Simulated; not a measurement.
Reactions of F₂H₃NSi (`N[SiH](F)F`).

Program: an electronic-structure code. Geometries: PBE0-D4/def2-TZVP. ΔE: electronic, gas phase. CCSD(T)/CBS adds triple-zeta CCSD(T) − MP2 to the extrapolated MP2 energy (def2 sets, frozen cores). This one scheme is used for every species. Functionals use def2-TZVPP. B3LYP here is the variant with VWN-RPA as its local correlation; programs differ in this. No spin–orbit coupling; open shells (•) take unrestricted orbitals. def2 core potentials past Kr. For Ge, I outer-core shells are correlated without core-valence functions, which leaves a few kJ/mol of doubt a bond. Scalar relativity is left out up to krypton. One conformer a species, not always the lowest.

```
                                                            reaction  CCSD(T)/CBS(def2) (kJ/mol)
         `N[SiH](F)F` + `N[SiH](N)F` → `N[Si@H](F)N[Si@H](N)F` + H–F                          74
`N[SiH](F)F` + `[NH2][GeH2][NH2]` → `[NH2][GeH2][NH][SiH](N)F` + H–F                           ?
                         `N[SiH](F)F` + `BNB` → `BN[SiH](F)F` + `BN`                         -31
                     `N[SiH](F)F` + `C=C=N` → `C=C=N[SiH](F)F` + NH₃                           ?
       `N[SiH](F)F` + `N[Si]1(I)CO1` → `N[Si](N)(F)F` + `I[SiH]1CO1`                          -8
`N[SiH](F)F` + `NC(F)(F)N[SiH3]` → `N[Si](F)(F)[SiH3]` + `NC(N)(F)F`                          57
                         `N[SiH](F)F` + `BOC` → `BOC[SiH](F)F` + NH₃                          89
 `N[SiH](F)F` + `CO[SiH2]S[SiH3]` → `F[SiH](F)S[SiH3]` + `CO[SiH2]N`                           ?
                  `N[SiH](F)F` + `[SiH3]`• → `[NH][SiH](F)F`• + SiH₄                         109
        `N[SiH](F)F` + `N[SiH](O)S` → `N[Si@H](F)S[Si@@H](N)O` + H–F                          73
```

Q: Fill in the missing values. (An estimate is asked.)

A: The calculation gave: `N[SiH](F)F` + `[NH2][GeH2][NH2]` → `[NH2][GeH2][NH][SiH](N)F` + H–F: +62.1 kJ/mol; `N[SiH](F)F` + `C=C=N` → `C=C=N[SiH](F)F` + NH₃: -1.5 kJ/mol; `N[SiH](F)F` + `CO[SiH2]S[SiH3]` → `F[SiH](F)S[SiH3]` + `CO[SiH2]N`: +18.2 kJ/mol.

Largest T1 diagnostic: 0.015, for `C=C=N`.

Wall-clock times of runs on species here (2 to 14 atoms): PBE0-D4/def2-TZVPP single point (28 runs), 0.15 to 12 s each on 2 to 4 threads, plus one NVIDIA H100 GPU for 3 of the runs; PBE0-D4/def2-TZVP relaxation (28 runs), 0.76 s to 1.8 min each on 2 to 4 threads, plus one NVIDIA H100 GPU for 4 of the runs; CCSD(T)/def2-TZVPP single point (28 runs), 0.25 s to 7.5 min each on 2 to 4 threads, plus one NVIDIA H100 GPU for 5 of the runs; PBE0-D4/def2-TZVP vibrational analysis (21 runs), 1.2 s to 6.4 min each on 2 to 4 threads. They ran on various AMD EPYC, Arm Neoverse and Intel Xeon processors (where recorded). Some hosts and some GPUs were shared, and the program was a development build.
